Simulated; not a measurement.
System: C₂H₄Br₂, charge 0, singlet. C2H4Br2 (1,1-dibromoethane, SMILES CC(Br)Br).
B3LYP-D3(BJ)/def2-TZVP minimum from the program:
```xyz
8

C     -1.8227    -0.8200     0.3847
C     -0.4344    -0.2808     0.6118
Br     0.9012    -1.3367    -0.3657
Br    -0.3250     1.6164     0.1192
H     -2.0966    -0.7610    -0.6673
H     -1.8662    -1.8629     0.7020
H     -2.5397    -0.2408     0.9684
H     -0.1209    -0.3207     1.6470
```

Quantity: atomisation energy (electronic, to ground-state atoms), in kJ/mol. Open shells are spin-unrestricted; no spin-orbit coupling. Cores are frozen in correlated methods (noble-gas shells, and filled d and f shells in the p block). No relativity. CBS(X,Y): correlation extrapolated as X^-3, Hartree-Fock from the larger set. A bracket is a step between two methods taken in the basis named. Double hybrids freeze cores in their MP2 part. Where a partner has so few electrons that a lower coupled-cluster level is exact, that level stands in. Spin-orbit terms, left out, reach several kcal/mol for Br and I, and more for heavier atoms.

CCSD(T)/CBS(cc-pVTZ,cc-pVQZ) + [CCSDT(Q) - CCSD(T)]/cc-pVDZ gives 2696.7 kJ/mol.

**Question.** How far off this value is PBE/def2-TZVPD, in which direction, and which of these levels come nearer: B3LYP/def2-TZVPD, PBE0/def2-TZVPD, B2PLYP/def2-TZVPD, CCSD(T)/CBS(cc-pVTZ,cc-pVQZ)?

**Answer.** PBE gives 2751.9 kJ/mol, 55.2 kJ/mol above it. Differences of the others: B3LYP/def2-TZVPD -41.4; PBE0/def2-TZVPD 10.3; B2PLYP/def2-TZVPD -45.2; CCSD(T)/CBS(cc-pVTZ,cc-pVQZ) -1.8 kJ/mol. Nearer than PBE: B3LYP/def2-TZVPD, PBE0/def2-TZVPD, B2PLYP/def2-TZVPD, CCSD(T)/CBS(cc-pVTZ,cc-pVQZ).
